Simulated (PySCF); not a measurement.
Compound: C7H7F.
Numbering: `[CH3:1][c:2]1[cH:3][cH:4][cH:5][c:6]([F:7])[cH:8]1` (hydrogens: H9, H10, H11 on C1; H12 on C3; H13 on C4; H14 on C5; H15 on C8)

The same species was optimised twice, with GFN2-xTB and with PBE0-D3(BJ)/def2-SVP (PySCF), and the same property calculations (PySCF, gas phase) were run on both structures.

```tsv
coordinate	GFN2-xTB	PBE0-D3(BJ)/def2-SVP	change
C6–F7 (Å)	1.352	1.334	-0.018
C2–C3 (Å)	1.390	1.401	+0.011
C2–C8 (Å)	1.389	1.399	+0.010
C3–C4 (Å)	1.384	1.393	+0.009
C4–C5 (Å)	1.384	1.393	+0.009
C6–C8 (Å)	1.381	1.389	+0.008
C5–C6 (Å)	1.382	1.389	+0.007
C1–C2 (Å)	1.498	1.501	+0.003
C2–C8–C6 (°)	119.4	119.9	+0.5
C3–C2–C8 (°)	118.8	118.5	-0.3
C5–C6–C8 (°)	122.2	122.0	-0.2
C3–C4–C5 (°)	120.5	120.7	+0.2
C2–C3–C4 (°)	121.0	120.8	-0.2
C1–C2–C3 (°)	120.8	121.0	+0.2
F7–C6–C8 (°)	118.7	118.8	+0.1
C5–C6–F7 (°)	119.0	119.2	+0.2
```

Rotational constants: A = 3695, B = 1777, C = 1209 MHz (GFN2-xTB) against A = 3663, B = 1764, C = 1200 MHz (PBE0-D3(BJ)/def2-SVP).

On the GFN2-xTB structure: HOMO (eV) -7.11 [PBE0/pcSseg-1]; LUMO (eV) -0.38 [PBE0/pcSseg-1]; dipole (D) 1.86 [PBE0/pcSseg-1]; GIAO shielding of C1 (ppm) 162.9 [PBE0/pcSseg-1]; GIAO shielding of C2 (ppm) 40.6 [PBE0/pcSseg-1]; GIAO shielding of C3 (ppm) 57.6 [PBE0/pcSseg-1]; GIAO shielding of C4 (ppm) 51.4 [PBE0/pcSseg-1]; GIAO shielding of C5 (ppm) 68.9 [PBE0/pcSseg-1]; GIAO shielding of C6 (ppm) 13.7 [PBE0/pcSseg-1]; GIAO shielding of F7 (ppm) 287.0 [PBE0/pcSseg-1]; GIAO shielding of C8 (ppm) 65.5 [PBE0/pcSseg-1].

Problem. What do these properties become on the PBE0-D3(BJ)/def2-SVP structure?

Solution. 
```csv
property,level,on GFN2-xTB,on PBE0-D3(BJ)/def2-SVP,change
HOMO (eV),PBE0/pcSseg-1,-7.11,-7.06,+0.05
LUMO (eV),PBE0/pcSseg-1,-0.38,-0.43,-0.05
dipole (D),PBE0/pcSseg-1,1.86,1.73,-0.13
"energy, GFN2-xTB geometry as zero (kcal/mol)",PBE0/pcSseg-1,0.0,-0.2,-0.2
GIAO shielding of C1 (ppm),PBE0/pcSseg-1,162.9,161.1,-1.8
GIAO shielding of C2 (ppm),PBE0/pcSseg-1,40.6,38.6,-2.0
GIAO shielding of C3 (ppm),PBE0/pcSseg-1,57.6,55.2,-2.4
GIAO shielding of C4 (ppm),PBE0/pcSseg-1,51.4,49.2,-2.2
GIAO shielding of C5 (ppm),PBE0/pcSseg-1,68.9,66.8,-2.1
GIAO shielding of C6 (ppm),PBE0/pcSseg-1,13.7,13.8,+0.1
GIAO shielding of F7 (ppm),PBE0/pcSseg-1,287.0,289.0,+2.0
GIAO shielding of C8 (ppm),PBE0/pcSseg-1,65.5,63.3,-2.2
```

The heavy atoms differ by 0.011 Å rms after alignment. Among bonds between heavy atoms C6–F7 changes most (-0.018 Å). Changes are differences of the printed values. Neither structure is proved a minimum here.

Wall-clock times with 15 atoms in the input: PBE0/pcSseg-1 NMR shielding (2 runs), 19 s each; PBE0-D3(BJ)/def2-SVP geometry optimisation, 42 s. They ran on one thread (processor not recorded). This isn't a like-for-like benchmark.
